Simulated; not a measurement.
H$_{3}$BrInNO (SMILES [NH2][In]([OH])[Br]), singlet, at a GFN2-xTB geometry (such geometries of metal compounds can be far from the true shape) (all electrons, no relativity).

The program was given this input:
Input:
```yaml
crystal:
  periodic: [false, false, false]
  atoms:
    - {symbol: In, position_ang: [0.56169826, 0.31846160, 0.17070347]}
    - {symbol: Br, position_ang: [-1.48760439, -0.91956005, -0.46088535]}
    - {symbol: O, position_ang: [0.75986168, 2.07309653, -0.64829492]}
    - {symbol: H, position_ang: [0.06567193, 2.33922254, -1.25099401]}
    - {symbol: N, position_ang: [1.91958385, -0.21945153, 1.60334726]}
    - {symbol: H, position_ang: [2.73512742, 0.37481848, 1.48122988]}
    - {symbol: H, position_ang: [2.22615952, -1.18266905, 1.49920990]}
basis:
  gaussian:
    orbitals: STO-3G
hamiltonian:
  xc: hf
magnetization: {spin_polarized: false}
correlation: {active_space: {window: {electrons: 6, orbitals: 5}}}
```

Question: What number of basis functions does the program with CASSCF(6,5)/STO-3G give?

Answer: 58

Question: What is the computed total energy (CASSCF(6,5)/STO-3G)?

Answer: -8356.995978 Ha

Question: Roughly what does it cost on one core?

Answer: around 13 core-seconds (rough).
